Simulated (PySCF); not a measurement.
From one molecule to another.

First species: C7H3O3 (charge -1).
SMILES: `C#Cc1coc(C(=O)[O-])c1`

Second species: C₇H₁₀O.
SMILES with atom numbers: `[CH2:1]=[CH:2]/[CH:3]=[C:4]1\[CH2:5][C@H:6]1[CH2:7][OH:8]` (hydrogens: H9, H10 on C1; H11 on C2; H12 on C3; H13, H14 on C5; H15 on C6; H16, H17 on C7; H18 on O8)

Levels: PBE0/def2-SVPD for HOMO energy, LUMO energy, HOMO–LUMO gap, static isotropic polarisability and electronic spatial extent ⟨r²⟩ about the centre of nuclear charge; TDDFT PBE0/def2-SVPD for lowest singlet excitation; TDA PBE0/def2-SVPD for lowest triplet excitation (Tamm–Dancoff); GFN2-xTB for rotational constant A and rotational constant C. Geometries: GFN2-xTB. Each structure is a single optimised conformer of the isolated species, non-relativistic unless stated. Electronic properties by PySCF.

Dipoles, sizes and rotational constants follow the conformer. The torsions of the flexible species, by atom-mapped SMILES:
- `[CH:1]#[C:2][c:3]1[cH:4][o:5][c:6]([C:7](=[O:8])[O-:9])[cH:10]1`: O5–C6–C7–O8 0°
- `[CH2:1]=[CH:2]/[CH:3]=[C:4]1\[CH2:5][C@H:6]1[CH2:7][OH:8]`: C1–C2–C3–C4 179°, C5–C6–C7–O8 -79°, H–O8–C7–C6 -56°

```
                                                         property    column X    column Y
                                                      HOMO energy    -2.20 eV    -6.64 eV
                                                      LUMO energy     2.67 eV    -0.85 eV
                                                    HOMO–LUMO gap     4.87 eV     5.79 eV
                                        lowest singlet excitation     3.98 eV     5.58 eV
                         lowest triplet excitation (Tamm–Dancoff)     3.40 eV     3.16 eV
                                  static isotropic polarisability    100.8 au     97.3 au
electronic spatial extent ⟨r²⟩ about the centre of nuclear charge  1644 bohr²  1500 bohr²
                                            rotational constant A   4.186 GHz   7.444 GHz
                                            rotational constant C   0.639 GHz   0.758 GHz
```

Question: Which column belongs to which species?

Answer: Column X is the first species and column Y the second. The first has 13 atoms and 70 electrons, the second 18 and 60; their charges are -1 and 0, their HOMO energies -2.20 eV and -6.64 eV.

Question: How does each property change from the first species to the second?

Answer: HOMO energy -4.44 eV; LUMO energy -3.52 eV; HOMO–LUMO gap +0.92 eV; lowest singlet excitation +1.60 eV; lowest triplet excitation (Tamm–Dancoff) -0.24 eV; static isotropic polarisability -3.5 au; electronic spatial extent ⟨r²⟩ about the centre of nuclear charge -144 bohr²; rotational constant A +3.258 GHz; rotational constant C +0.119 GHz.

On the first: The principal polarisabilities are 57.3, 94.5 and 150.7 au; their mean is the isotropic value. The 8 singlets span 3.98 to 5.31 eV, and their oscillator strengths add up to 0.07.

On the second: No computed singlet falls in the visible range (750 to 380 nm, 1.65 to 3.26 eV); S1 lies 2.32 eV above its blue end. The polarisability is 14.42 Å³ as a volume (1 au = 0.148185 Å³), or 1.62 au for each of the 60 electrons.

Time and hardware: of two timed runs behind this (TDDFT PBE0/def2-SVPD; inputs of 13 to 18 atoms), the shorter took 43 s of wall time and the longer 92 s, on one thread of Arm Neoverse N1 (where recorded). Some hosts were shared with other jobs.
